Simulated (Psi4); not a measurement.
Two rigid molecules brought together: CH2O ··· C3H6O (SMILES C=O and CC(C)=O). Monomers: optimised at B3LYP-D3(BJ) (def2-TZVP), held rigid. Orientation: a random orientation, not optimised. The monomers approach along the line of their centres of mass (distance R); nothing else relaxes.

Geometry at R = 3.88 Å (first 4 atoms: monomer A):
```
14

C     -0.0058     0.0010    -0.0002
O      1.1739    -0.2080     0.0422
H     -0.7481    -0.8207    -0.0139
H     -0.4201     1.0277    -0.0281
C      0.2391     4.4940     0.7590
C     -0.3038     3.3453     1.5801
C      0.7177     2.4830     2.2883
O     -1.4899     3.1284     1.6661
H      0.8451     5.1537     1.3850
H     -0.5794     5.0557     0.3154
H      0.8952     4.1146    -0.0287
H      0.2203     1.6772     2.8226
H      1.4280     2.0682     1.5688
H      1.2961     3.0886     2.9909
```

Levels of theory: PBE/def2-TZVP, counterpoise-corrected (Psi4); PBE-D3(BJ)/def2-TZVP, counterpoise-corrected (Psi4); SAPT0/jun-cc-pVDZ, frozen core (Psi4).

Interaction energies in kcal/mol; the last columns give the difference from SAPT0:

```tsv
R / Å	PBE/def2-TZVP	PBE-D3(BJ)/def2-TZVP	SAPT0/jun-cc-pVDZ	PBE/def2-TZVP − SAPT0/jun-cc-pVDZ	PBE-D3(BJ)/def2-TZVP − SAPT0/jun-cc-pVDZ
3.29	3.39	1.41	1.85	1.54	-0.44
3.51	0.62	-1.10	-0.79	1.41	-0.31
3.65	-0.27	-1.82	-1.55	1.29	-0.27
3.88	-0.94	-2.24	-2.00	1.07	-0.24
4.08	-1.11	-2.21	-2.00	0.89	-0.21
4.27	-1.11	-2.03	-1.85	0.74	-0.18
4.60	-0.96	-1.62	-1.51	0.56	-0.11
4.88	-0.79	-1.29	-1.24	0.45	-0.04
5.37	-0.55	-0.84	-0.89	0.34	0.05
6.06	-0.33	-0.47	-0.58	0.24	0.10
7.10	-0.19	-0.24	-0.34	0.15	0.10
8.38	-0.11	-0.13	-0.20	0.09	0.07
```

PBE/def2-TZVP is furthest from SAPT0/jun-cc-pVDZ at 3.29 (1.54 kcal/mol, above); its mean absolute difference over the points is 0.73 kcal/mol.

PBE-D3(BJ)/def2-TZVP is furthest from SAPT0/jun-cc-pVDZ at 3.29 (-0.44 kcal/mol, below); its mean absolute difference over the points is 0.18 kcal/mol.
